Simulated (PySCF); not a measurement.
Atoms are numbered as in `[O:1]=[N+:2]([O-:3])[c:4]1[cH:5][cH:6][cH:7][s:8]1`. Each H is labelled by its parent atom.

Geometry: PBE0-D3(BJ)/def2-SVP; GIAO absolute shieldings from PySCF 2.14, gas phase, non-relativistic, averaged over equivalent atoms.

At PBE0/6-31G* (122 basis functions, 12 s wall time on 1 thread of an Arm Neoverse V1, shared host):
| atoms | σ (ppm) |
| --- | --- |
| O1/O3 | -220.0 |
| N2 | -85.0 |
| C4 | 42.1 |
| C7 | 65.0 |
| C5 | 72.2 |
| C6 | 74.4 |
| S8 | 346.7 |
| H(C5) | 24.24 |
| H(C7) | 24.87 |
| H(C6) | 25.09 |

Question: Predict the values at PBE0/6-311+G(2d,p) on the same geometry.

Answer: 
```tsv
atoms	σ at PBE0/6-311+G(2d,p)	change
O1/O3	-264.3	-44.3
N2	-116.0	-31.0
C4	25.3	-16.8
C7	47.7	-17.3
C5	54.9	-17.3
C6	57.6	-16.8
S8	261.6	-85.1
H(C5)	23.45	-0.79
H(C7)	23.98	-0.89
H(C6)	24.44	-0.65
```

The largest change is at S8 (aromatic ring sulfur). Cost: 242 basis functions, 31 s wall time on 1 thread of an Arm Neoverse V1, shared host. The order of the carbon signals is the same at both levels.
